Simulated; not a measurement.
Coupled-cluster diagnostics for the cluster TaC8⁺.

Geometry of the singlet (PBE-D4/def2-SVP):

Cartesian coordinates in Å:
```
Ta -1.4492 5.4794 -0.3636
C -0.9752 3.7068 -0.2461
C -0.3060 1.1946 -0.0795
C 1.3187 -5.0815 0.3381
C 0.6743 -2.5552 0.1694
C -0.6336 2.4262 -0.1613
C 0.3498 -1.3008 0.0860
C 0.9956 -3.8049 0.2527
C 0.0256 -0.0645 0.0040
```

In the def2 sets Ta takes a core potential; there is no spin–orbit coupling. Correlated methods freeze 8 core orbitals; core or outer-core shells of Ta are correlated, in sets that lack core-valence functions. Another isomer (singlet) lies 0.98 eV lower at PBE0-D4/def2-TZVP; other spin states weren't run for this one.

Q: Estimate the CCSD(T) correlation energy, the shares of MP2 and (T), T1 and the reference's ⟨S²⟩ for: charge 1, singlet, own geometry in def2-SVP; and the rough time on 4 threads of Arm Neoverse V1 on a shared host.

A: 
| state | basis | correlation (eV) | MP2 share (%) | (T) share (%) | T1 | ⟨S²⟩ (pure) | wall time | remarks |
| --- | --- | --- | --- | --- | --- | --- | --- | --- |
| charge 1, singlet, own geometry | def2-SVP | -36.165 | 93.6 | 7.5 | 0.043 | 0.00 (0.00) | 1.7 min | restricted SCF unstable |
Customary marks for T1 are 0.02 (closed shells), 0.045 (open shells) and about 0.05 (3d metals). T1 exceeds 0.02 in 1 of 1 rows and 0.045 in 0; the higher it lies, the less the single-reference result can be trusted.
